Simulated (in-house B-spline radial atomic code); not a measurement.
RPA and G0W0 on PBE0: Fl3+

Configuration [Rn] 5f14 6d10 7s1, highest spin, mean-field start PBE0. Computed with an all-electron radial atomic-structure program (B-spline basis): all electrons, scalar-relativistic (spin-free one-electron X2C), finite nucleus, each spin shell either full or empty, empty states to l = 9 with an (l + 1/2)⁻⁴ tail; G0W0 by contour deformation at full frequency.

The configuration is carried over from the isoelectronic series.

Without the two-electron picture change, the correlation of inner shells comes somewhat too large for so heavy an element.

RPA overbinds a lone outer s electron by self-correlation, and G0W0 tends to as well.

Command:
```bash
python run_gw.py task.json out
```
Settings (radii: box in bohr, nucleus in fm):
```
Z                        114
electrons                111
configuration            [Rn] 5f14 6d10 7s1
hamiltonian              x2c
method                   pbe0
lmax                     9
rms_radius               6.10357
spin_polarised           True
box_radius               14.14
intervals                67
```

Time taken, with all properties: 23 s on 1 thread of Arm Neoverse N1, on a shared host.

Energies (hartree):

```csv
term,value
mean-field total,-49360.42796
Hartree-Fock functional on these orbitals,-49344.53396
direct second order,-12.246
second-order exchange,2.9362
SOSEX correction,2.7927
```

Q: What is the RPA correlation energy, and what remains with SOSEX?

A: RPA gives -10.872 hartree (-2.67 eV per electron); RPA + SOSEX gives -8.0798, and the second-order doubles -9.3101 hartree (no singles). RPA lacks exchange-type terms and so overcorrelates at short range.

Quasi-particle levels (eV):

```csv
level,occupied,mean field,Σx - vxc,Σc,QP weight,G0W0
7s up,yes,-42.25,-2.74,?,?,?
6d down,yes,-45.61,-4.48,-0.42,0.862,-50.51
7s down,no,-38.63,5.69,-2.75,0.952,-35.69
```

G0W0 = mean field + (Σx - vxc) + Σc, with Σc (partial-wave tail included) taken at the quasi-particle energy. Only the outer levels were computed. Levels of low weight are left out.

Q: Where does G0W0 put 7s up?

A: At -46.47 eV, with Σc = -1.48 eV and a quasi-particle weight of 0.926.
